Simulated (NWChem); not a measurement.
# CH₆AlF₂N; SMILES of its parts N.[CH3][Al]([F])[F]

```xyz
11

Al     0.2225     0.1203     0.0000
F      0.8757    -0.5345     1.4097
F      0.8757    -0.5345    -1.4097
C     -0.3242     1.9894     0.0000
H      0.5554     2.6547     0.0000
H     -0.9184     2.2547    -0.8909
H     -0.9184     2.2547     0.8909
N     -1.4607    -1.0339     0.0000
H     -1.4258    -1.6342    -0.8261
H     -1.4258    -1.6342     0.8261
H     -2.3516    -0.5372     0.0000
```
Atoms are numbered in this order, from 1.

Structure relaxed at the PBE0/def2-SVP level.

Symmetry labels are those of Cs in the frame above (b1 and b2, or b-type labels, depend on it).

Q: List the 4 lowest vertical singlet excitations from B3LYP/6-31G* (spherical d), TDA (NWChem).

A: 
```json
[
 {"state": "S1", "energy (eV)": "6.87", "oscillator strength": "0.082", "symmetry": "a'", "leading excitation (squared amplitude)": "HOMO → LUMO (0.99)"},
 {"state": "S2", "energy (eV)": "8.19", "oscillator strength": "0.102", "symmetry": "a'", "leading excitation (squared amplitude)": "HOMO → LUMO+1 (0.95)"},
 {"state": "S3", "energy (eV)": "8.34", "oscillator strength": "0.003", "symmetry": "a\"", "leading excitation (squared amplitude)": "HOMO−1 → LUMO (0.98)"},
 {"state": "S4", "energy (eV)": "8.57", "oscillator strength": "0.000", "symmetry": "a\"", "leading excitation (squared amplitude)": "HOMO−2 → LUMO (0.95)"}
]
```
